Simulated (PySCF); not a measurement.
# Nuclear quadrupole coupling in `Fc1ccc2ncoc2c1`

Compound: C₇H₄FNO.
Atom-mapped SMILES: `[F:1][c:2]1[cH:3][cH:4][c:5]2[n:6][cH:7][o:8][c:9]2[cH:10]1` (hydrogens: H11 on C3; H12 on C4; H13 on C7; H14 on C10)

Field gradients from the PBE0/pcSseg-1 density (PySCF, non-relativistic), principal values in atomic units, ordered |Vxx| ≤ |Vyy| ≤ |Vzz|:

```
atom      Vxx      Vyy      Vzz
  N6   0.4071   0.5312  -0.9384
  O8  -0.5927  -0.8928   1.4855
```

**Question.** Find the asymmetry η = (Vxx − Vyy)/Vzz and the couplings χ = eQV/h (234.96 MHz × Q in barn × V in au), with Q(14N) = 0.02044 b, Q(17O) = −0.0256 b.

**Answer.** 
```
atom             environment  nucleus     η  χzz (MHz)  χxx (MHz)  χyy (MHz)
  N6  pyridine-type nitrogen      14N  0.13     -4.507      1.955      2.551
  O8       furan-type oxygen      17O  0.20      -8.94       3.56       5.37
```

The tensor is traceless: Vxx + Vyy + Vzz = 0.

**Question.** What is Vzz at O8 in SI units (1 au = 9.71736 × 10²¹ V/m²)?

**Answer.** 1.4855 au = 14.435 × 10²¹ V/m².

**Question.** And the gradient at the other heavy atoms, for which no coupling is worked out here?

**Answer.** 
| atom | environment | Vzz (au) | η |
| --- | --- | --- | --- |
| F1 | aryl fluorine | 3.015 | 0.12 |
| C2 | aromatic C–F carbon | -0.442 | 0.76 |
| C3 | aromatic CH carbon | 0.228 | 0.32 |
| C4 | aromatic CH carbon | 0.312 | 0.12 |
| C5 | ring-fusion aromatic carbon | -0.207 | 0.53 |
| C7 | aromatic CH next to a ring nitrogen | -0.379 | 0.30 |
| C9 | ring-fusion aromatic carbon | -0.368 | 0.50 |
| C10 | aromatic CH carbon | 0.175 | 0.25 |

**Question.** What couplings would deuterons (Q(2H) = 0.00286 b) have in place of the hydrogens, at this geometry?

**Answer.** 
| atom | bonded to | bond length (Å) | Vzz (au) | η | χzz (kHz) |
| --- | --- | --- | --- | --- | --- |
| H11 | C3 | 1.078 | 0.3294 | 0.07 | 221 |
| H12 | C4 | 1.077 | 0.3313 | 0.05 | 223 |
| H13 | C7 | 1.072 | 0.3342 | 0.08 | 225 |
| H14 | C10 | 1.077 | 0.3328 | 0.07 | 224 |

Geometry: GFN2-xTB; no solvent, vibrations or thermal averaging. GFN2-xTB bond lengths can be off by several hundredths of an ångström, more for odd bonds, and the gradients follow them. The small basis limits the accuracy of the gradients.

These values come from a run that also computed NMR shieldings. The run took 48 s of wall time on Arm Neoverse N1, one thread, shared host.
